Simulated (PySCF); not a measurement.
Geometry:
| atom | x (Å) | y (Å) | z (Å) |
| --- | --- | --- | --- |
| C1 | 3.642 | 1.218 | 0.878 |
| C2 | 3.250 | 0.586 | -0.068 |
| Si3 | 2.579 | -0.421 | -1.475 |
| Si4 | 1.043 | -1.970 | -0.730 |
| O5 | -0.355 | -1.213 | -0.399 |
| Si6 | -1.329 | 0.019 | 0.047 |
| C7 | -2.174 | 0.657 | -1.534 |
| C8 | -2.585 | -0.698 | 1.283 |
| C9 | -0.268 | 1.377 | 0.853 |
| H10 | 3.992 | 1.777 | 1.698 |
| H11 | 3.757 | -1.036 | -2.110 |
| H12 | 2.066 | 0.582 | -2.428 |
| H13 | 0.654 | -2.981 | -1.723 |
| H14 | 1.427 | -2.656 | 0.511 |
| H15 | -2.865 | 1.464 | -1.314 |
| H16 | -2.734 | -0.132 | -2.027 |
| H17 | -1.444 | 1.032 | -2.245 |
| H18 | -2.084 | -1.103 | 2.157 |
| H19 | -3.164 | -1.501 | 0.838 |
| H20 | -3.281 | 0.062 | 1.624 |
| H21 | -0.876 | 2.203 | 1.207 |
| H22 | 0.461 | 1.779 | 0.155 |
| H23 | 0.283 | 0.985 | 1.703 |

Method: geometry: GFN2-xTB, GIAO PBE0/pcSseg-1 shieldings, in PySCF 2.14 (equivalent nuclei averaged, single conformer, relativity neglected, no solvent).

Scale: 13C, 1H, 29Si vs TMS; H2O for 17O (reference shieldings calculated alike).

```json
{"atoms": "C1", "nucleus": "13C", "count": "1", "Hirshfeld charge": "-0.08", "δ (ppm)": "?"}
{"atoms": "Si6", "nucleus": "29Si", "count": "1", "Hirshfeld charge": "0.47", "δ (ppm)": "11.8"}
{"atoms": "O5", "nucleus": "17O", "count": "1", "Hirshfeld charge": "-0.30", "δ (ppm)": "?"}
{"atoms": "H10", "nucleus": "1H", "count": "1", "Hirshfeld charge": "0.10", "δ (ppm)": "1.96"}
{"atoms": "C2", "nucleus": "13C", "count": "1", "Hirshfeld charge": "-0.15", "δ (ppm)": "84.6"}
{"atoms": "H13/H14", "nucleus": "1H", "count": "2", "Hirshfeld charge": "-0.08", "δ (ppm)": "5.64"}
{"atoms": "H11/H12", "nucleus": "1H", "count": "2", "Hirshfeld charge": "-0.07", "δ (ppm)": "?"}
{"atoms": "H15/H16/H17/H18/H19/H20/H21/H22/H23", "nucleus": "1H", "count": "9", "Hirshfeld charge": "0.04", "δ (ppm)": "0.15"}
{"atoms": "Si4", "nucleus": "29Si", "count": "1", "Hirshfeld charge": "0.33", "δ (ppm)": "-31.8"}
{"atoms": "Si3", "nucleus": "29Si", "count": "1", "Hirshfeld charge": "0.26", "δ (ppm)": "-103.7"}
{"atoms": "C7/C8/C9", "nucleus": "13C", "count": "3", "Hirshfeld charge": "-0.22", "δ (ppm)": "3.1"}
```

**Question.** Fill in the missing shifts.

**Answer.** 
- C1: 106.8 ppm, terminal alkyne carbon
- H11/H12: 4.28 ppm, hydrogen on a silicon bonded to C, Si
- O5: 29.8 ppm, oxygen bonded to 2 Si

Shifts are as computed. Against solution values, carbons near 30 ppm lie about +3 ppm off and those near 130 ppm about +5 ppm. Of 1309 compounds with measured shifts, 239 miss one by over three times the rms of a fit or turn the order of signals round; such compounds aren't used in these exercises. Experimental scales use liquid or dissolved standards, which lie at an offset from isolated H2O (liquid H2O: subtract about 36 ppm).

The PBE0/pcSseg-1 NMR shielding run behind this (23 atoms in its input) needed 2.3 min (wall time) on one thread of Arm Neoverse N1, with a peak memory of 1.1 GiB. The host was shared with other jobs, which can slow a run.
